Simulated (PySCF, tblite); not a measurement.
Isomers of C6H4NOS (doublet state). Calculated harmonic vibrations of the isolated species, GFN2-xTB (tblite), most abundant isotopes, no scaling. Errors from tens to a few hundred cm⁻¹ against measured bands are possible. One conformer each. Open shells enter through the occupations alone, without spin polarisation, and single modes of such species can be off by tens of per cent.

Electronic energies: B3LYP/pcH-1 single points on the GFN2-xTB geometries (PySCF, gas phase).

| SMILES | electronic energy, lowest = 0 (kcal/mol) |
| --- | --- |
| C#C[C@@H]1[CH][C@@H](C#N)[S@]1=O | 78.8 |
| [CH2]C1=COC(=S)[C@@H]1C#N | 0.0 |
| CC1=[C]OC(=S)[C@H]1C#N | 32.9 |

Q: How do GFN2-xTB zero-point energies change the relative energies?

A: 
```
                          SMILES  ZPE (kcal/mol)  of it from modes above 1550 cm⁻¹  electronic (kcal/mol)  with ZPE, lowest = 0 (kcal/mol)  lowest mode (cm⁻¹)  rings
       [CH2]C1=COC(=S)[C@@H]1C#N            51.7                              21.2                    0.0                              0.0                  67      1
          CC1=[C]OC(=S)[C@H]1C#N            51.9                              22.9                   32.9                             33.1                  73      1
C#C[C@@H]1[CH][C@@H](C#N)[S@]1=O            49.3                              24.4                   78.8                             76.4                  62      1
```

The zero-point energies span 2.6 kcal/mol, from `C#C[C@@H]1[CH][C@@H](C#N)[S@]1=O` to `CC1=[C]OC(=S)[C@H]1C#N`. The order is unchanged.

Q: And how do the electronic energies of GFN2-xTB itself compare?

A: `[CH2]C1=COC(=S)[C@@H]1C#N` 0.0; `CC1=[C]OC(=S)[C@H]1C#N` 27.6; `C#C[C@@H]1[CH][C@@H](C#N)[S@]1=O` 64.0 kcal/mol, lowest = 0. Against the energies above, taken from the same isomer `[CH2]C1=COC(=S)[C@@H]1C#N`, the largest difference is 14.8 kcal/mol.

Q: What do entropy and thermal enthalpy add at 298.15 K and 1 bar (rigid rotor, harmonic oscillator, one conformer each)?

A: 
```tsv
SMILES	point group	symmetry number	S (cal/(mol K))	H − H(0) (kcal/mol)	ZPE + H − H(0) − TS (kcal/mol)
[CH2]C1=COC(=S)[C@@H]1C#N	C1	1	91.9	5.80	30.1
CC1=[C]OC(=S)[C@H]1C#N	C1	1	94.2	6.08	29.9
C#C[C@@H]1[CH][C@@H](C#N)[S@]1=O	C1	1	97.4	6.63	26.9
```

S holds R ln(2S + 1) for the spin.

Wall time of the runs with 13 atoms in the input: PySCF (3 runs), 91 s to 2.4 min each. They ran on one thread of Arm Neoverse N1 or Arm Neoverse V2. The hosts were shared, so the times are rough.
